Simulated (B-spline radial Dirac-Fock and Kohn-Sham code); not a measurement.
**Electron momentum distribution of Cm⁷⁶⁺: Compton profiles**

System: the Cm⁷⁶⁺ ion, configuration 1s2 2s2 2p6 3s2 3p6 3d2.

The computed values come from a radial atomic solver: the impulse approximation on Dirac-Fock orbitals of the configuration average with a finite nucleus. pz is in atomic units of momentum; subshell profiles are per electron, for a selection of subshells; open shells are spread over both j values by their weights.

```
 pz   J total  J 1s1/2   J 2p1/2   J 3p1/2   J 3d5/2
  0    0.4802  0.00693    0.0118    0.0298    0.0218
  1    0.4787  0.00693    0.0118    0.0298    0.0218
1.2    0.4781  0.00693    0.0118    0.0298    0.0218
1.4    0.4774  0.00693    0.0118    0.0298    0.0218
1.6    0.4765  0.00693    0.0118    0.0297    0.0218
1.8    0.4755  0.00693    0.0118    0.0297    0.0218
  2    0.4744  0.00693    0.0118    0.0297    0.0218
2.5    0.4712  0.00692    0.0118    0.0297    0.0218
  3    0.4672  0.00692    0.0118    0.0297    0.0218
  4    0.4570  0.00691    0.0118    0.0295    0.0218
  5    0.4441  0.00689    0.0118    0.0292    0.0218
  7    0.4105  0.00685    0.0118    0.0278    0.0217
 10    0.3464  0.00677    0.0117    0.0237    0.0211
 15    0.2380  0.00657    0.0113    0.0139    0.0177
 20    0.1621  0.00631    0.0105   0.00597    0.0124
 30   0.08885  0.00564   0.00795   0.00136   0.00409
 40   0.05267  0.00487   0.00528   0.00122   0.00111
 60   0.02028  0.00337   0.00196  0.000655  9.22e-05
100  0.005172  0.00143  0.000301  0.000103  1.90e-06
```

J(0) = 0.4802. The 3p3/2 subshell gives the largest part, 27 %.

Mean momentum ⟨p⟩ by subshell (a.u.): 1s1/2 121, 2s1/2 43.4, 2p1/2 55.9, 2p3/2 43.9, 3s1/2 22.7, 3p1/2 26.8, 3p3/2 23.3, 3d3/2 27.8, 3d5/2 26.7.
